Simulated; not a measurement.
Reactions of C₂H₇AlBrNS, SMILES `C[N](C)[Al]([SH])[Br]`.

Gas-phase electronic energies from the program, PBE0-D4/def2-TZVP geometries. CCSD(T)/CBS adds triple-zeta CCSD(T) − MP2 to the extrapolated MP2 energy (def2 sets, frozen cores). This one scheme is used for every species, atoms too. Functionals use def2-TZVPP. B3LYP here is the variant with VWN-RPA as its local correlation; programs differ in this. Open shells (•) are unrestricted, without spin–orbit coupling. Spin–orbit coupling would lower the free atoms: a little for Al, C, S; clearly for Br. For Br outer-core shells are correlated without core-valence functions, so the limit isn't a true one: a few kJ/mol of doubt a bond, and 10 to 20 or more in all where bonds break to atoms. Scalar relativity is left out up to krypton. Each species was taken in one conformer, which may not be the lowest.

| reaction | B3LYP-D4 (kJ/mol) | CCSD(T)/CBS(def2) (kJ/mol) |
| --- | --- | --- |
| `C[N](C)[Al]([SH])[Br]` → Al• + Br• + 2 C• + 7 H• + N• + S• | 4638 | 4657 |
| `C[N](C)[Al]([SH])[Br]` → `[SH][Al][Br]`• + `C[N]C`• | 375 | 409 |
| `C[N](C)[Al]([SH])[Br]` + HCl → `[SH][Al]([Cl])[Br]` + `CNC` | -65 | -66 |
| `C[N](C)[Al]([SH])[Br]` + CH₃OH → `C[O][Al]([SH])[Br]` + `CNC` | -44 | -41 |
| `C[N](C)[Al]([SH])[Br]` + H–F → `[F][Al]([SH])[Br]` + `CNC` | -88 | -84 |
| `C[N](C)[Al]([SH])[Br]` + H₂S → `[SH][Al]([SH])[Br]` + `CNC` | -16 | -18 |
| `C[N](C)[Al]([SH])[Br]` + H₂ → `[SH][AlH][Br]` + `CNC` | 72 | 74 |
| `C[N](C)[Al]([SH])[Br]` + H₂ → `C[N](C)[AlH][SH]` + HBr | 144 | 151 |
| `C[N](C)[Al]([SH])[Br]` → `[SH][AlH][Br]` + `C=NC` | 195 | 202 |

Largest T1 diagnostic: 0.018, for Al•.

Wall-clock times of runs on species here (2 to 13 atoms): PBE0-D4/def2-TZVPP single point (17 runs), 0.05 to 30 s each on 2 to 4 threads, plus one NVIDIA H100 GPU for 2 of the runs; PBE0-D4/def2-TZVP vibrational analysis (14 runs), 0.15 s to 3.2 min each on 2 to 4 threads. The processor was AMD EPYC 7R13 (where recorded). Some hosts and some GPUs were shared, so the times are rough. The program was a development build.
